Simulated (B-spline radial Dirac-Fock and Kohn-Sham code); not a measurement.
Relativistic shifts of the levels of No⁸²⁺

System: No⁸²⁺ in the configuration [Ar] 3d2.

Both columns are ΔSCF binding energies of the configuration average from a radial B-spline solver: non-relativistic Hartree-Fock with a point nucleus, and Dirac-Fock with a finite nucleus and the Coulomb interaction alone, averaged over the two j levels with weights 2j+1.

```
shell  Hartree-Fock (eV)  Dirac-Fock (eV)  shift (eV)  shift (%)
   1s           132335.5         157767.8   +25432.30     +19.22
   2s            29239.6          36659.5    +7419.93     +25.38
   2p            28628.1          31367.8    +2739.68      +9.57
   3s            11930.2          14179.7    +2249.54     +18.86
   3p            11658.1          12643.4     +985.26      +8.45
   3d            11284.7          11434.3     +149.61      +1.33
```

Relativity binds 1s, 2s, 2p, 3s, 3p, 3d more strongly, among those listed most of all 2s in relative terms.

Values without a named source are computed, but for edge energies of neutral atoms, which are taken from tables.
